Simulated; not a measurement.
All-electron atom: Pu28+ in [Kr] 4d10 4f14 5s2 5p4.

All-electron calculation, scalar-relativistic Kohn-Sham, BLYP, spin-polarised, spherical densities, finite nucleus; open shells are filled with parallel spins first (spin-orbit coupling, left out, can overturn this in heavy ions); Fermi nuclear charge, rms radius 5.8948 fm. Program: a radial shooting solver on a logarithmic mesh with Libxc functionals.

Energy parts (eV):
total: -795227.45
kinetic: 943979.25
electron-nucleus: -1969142.91
Hartree: 242504.60
exchange-correlation: -12568.39

Orbitals (lengths in bohr, moments of r in powers of bohr; <r^-3> diverges for s and p1/2):
orbital  occ.  eigenvalue (eV)  <r^-3>      <r>  <1/r>
1s up       1        -122962.4       -  0.01322  127.4
1s down     1        -122961.7       -  0.01322  127.4
2s up       1        -23808.96       -  0.05548  30.07
2s down     1        -23808.60       -  0.05548  30.07
2p up       3        -19780.95   52110  0.05198  24.83
2p down     3        -19780.40   52100  0.05198  24.83
3s up       1        -6611.677       -   0.1431  11.08
3s down     1        -6611.236       -   0.1431  11.08
3p up       3        -5497.918   12780   0.1477  9.612
3p down     3        -5497.434   12780   0.1477  9.612
3d up       5        -4562.464    1394   0.1344  8.897
3d down     5        -4561.991    1394   0.1344  8.897
4s up       1        -2242.905       -   0.3076  4.871
4s down     1        -2242.124       -   0.3075  4.871
4p up       3        -1876.171    3457   0.3311  4.274
4p down     3        -1875.336    3458   0.3310  4.275
4d up       5        -1518.551   348.3   0.3413  3.877
4d down     5        -1517.607   348.6   0.3410  3.879
4f up       7        -1145.516   80.06   0.3311  3.558
4f down     7        -1144.520   80.21   0.3306  3.562
5s up       1        -1015.266       -   0.6000  2.372
5s down     1        -1010.782       -   0.5992  2.378
5p up       3        -884.8944    1059   0.6530  2.120
5p down     1        -880.0611    1062   0.6528  2.122

The highest occupied level is 5p down at -880.06 eV. For comparison, the ionisation energy in NIST's Atomic Spectra Database is 890 eV (theoretical). In exact Kohn-Sham theory the highest level is minus the ionisation energy; the functional's error, spin-orbit coupling or QED terms that a run lacks, the filling of open shells and the uncertainty of a tabulated value can all part the two. The density falls to 0.001 e/bohr^3 at r = 1.45 bohr. The spin density at the nucleus is -65.78 e/bohr^3 (1s -27.03, 2s 8.67, 3s 10.49, 4s 3.82, 5s -61.73). Summed over all electrons, <r^2> = 7.211 bohr^2, which gives a Langevin (diamagnetic) susceptibility term of -5.71 x 10^-6 cm^3/mol. Spin moment in Bohr magnetons: 2. The electron density at the nucleus is 8.031e+06 e/bohr^3 (large components only).

Timing: the calculation behind this needed 0.27 s (wall time) on one thread (processor not recorded).
